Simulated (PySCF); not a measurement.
Screening by computed properties: pick the candidate that meets the target.

Species are written as SMILES; each is one conformer at its optimised geometry, gas phase, non-relativistic unless stated; the electronic structure was computed with PySCF and density fitting.

The conformers computed, where there is a choice (atom-mapped SMILES and torsion angles):
- `[NH2:1][SiH2:2]/[CH:3]=[CH:4]\[SiH3:5]`: N1–Si2–C3–C4 176°, H–N1–Si2–C3 -68°, H–N1–Si2–C3 71°
- `[CH2:1]=[CH:2]/[CH:3]=[CH:4]/[CH:5]1[CH2:6][CH2:7][CH2:8]1`: C1–C2–C3–C4 179°, C3–C4–C5–C6 123°
- `[CH3:1][C@H:2]([F:3])[CH2:4][CH2:5][C:6]#[N:7]`: C1–C2–C4–C5 -177°, C2–C4–C5–C6 66°
- `[CH3:1][O:2][c:3]1[cH:4][cH:5][c:6]([C:7](=[O:8])[OH:9])[cH:10][cH:11]1`: C1–O2–C3–C4 180°, C5–C6–C7–O8 180°, H–O9–C7–C6 180°
- `[CH3:1][CH2:2][C@@H:3]([F:4])[C@H:5]([F:6])[C:7](=[O:8])[Cl:9]`: C1–C2–C3–F4 68°, C2–C3–C5–F6 74°, C3–C5–C7–O8 -78°
- `[CH2:1]=[CH:2][C:3]1=[CH:4][CH2:5][C@H:6]([O:7][CH:8]=[O:9])[C:10]1=[O:11]`: C1–C2–C3–C4 178°, C5–C6–O7–C8 131°, C6–O7–C8–O9 -4°
- `[CH2:1]=[C:2]=[CH:3][C@@H:4]([CH:5]=[CH2:6])[CH2:7][CH3:8]`: C2–C3–C4–C5 118°, C3–C4–C5–C6 -118°, C3–C4–C7–C8 65°
- `[CH3:1][CH2:2][n:3]1[n:4][c:5]([F:6])[cH:7][c:8]1[CH:9]1[CH2:10][CH2:11]1`: C1–C2–N3–N4 -97°, C7–C8–C9–C10 -31°

(1) Wanted: smallest rotational constant below 0.6 GHz (GFN2-xTB) and HOMO energy above -7 eV (PBE0/pcSseg-1), at GFN2-xTB geometries. Which candidate meets both?
A. `F[C@@H]([C@@H](C(=O)Cl)F)CC`
B. `C=C/C=C/C1CCC1`
C. `COc1ccc(C(=O)O)cc1`
D. `[SiH2](N)/C=C\[SiH3]`
E. `N#CCC[C@H](C)F`

(2) Wanted: HOMO–LUMO gap above 7.16 eV (PBE0/pcSseg-1) and dipole moment above 3 D (PBE0/pcSseg-1), at GFN2-xTB geometries. Which candidate meets both?
A. `C[C@H](F)CCC#N`
B. `CCN1N=C(F)C=C1C1CC1`
C. `N[SiH2]/C=C\[SiH3]`
D. `C=CC1=CC[C@H](OC=O)C1=O`
E. `COc1ccc(C(=O)O)cc1`
F. `C=C=C[C@@H](C=C)CC`
G. `C=C/C=C/C1CCC1`

Answers

(1) C. Computed values:
```csv
species,smallest rotational constant,HOMO energy
COc1ccc(C(=O)O)cc1,0.494 GHz,-6.85 eV
C=C/C=C/C1CCC1,0.761 GHz,-6.43 eV
F[C@@H]([C@@H](C(=O)Cl)F)CC,0.864 GHz,-8.76 eV
[SiH2](N)/C=C\[SiH3],1.138 GHz,-7.25 eV
N#CCC[C@H](C)F,1.414 GHz,-9.28 eV
```

(2) A. Computed values:
```csv
species,HOMO–LUMO gap,dipole moment
C=CC1=CC[C@H](OC=O)C1=O,5.32 eV,4.29 D
COc1ccc(C(=O)O)cc1,5.70 eV,2.50 D
C=C/C=C/C1CCC1,5.80 eV,0.60 D
N[SiH2]/C=C\[SiH3],6.47 eV,1.71 D
CCN1N=C(F)C=C1C1CC1,7.11 eV,4.54 D
C=C=C[C@@H](C=C)CC,7.22 eV,0.37 D
C[C@H](F)CCC#N,9.97 eV,3.69 D
```

Run times: 8 timed runs behind this (PBE0/pcSseg-1 NMR shielding; inputs of 14 to 22 atoms) needed 18 to 92 s of wall time each (median 36 s), on one thread of various Arm Neoverse and Intel Xeon processors (where recorded). Some hosts were shared with other jobs, which can slow a run.
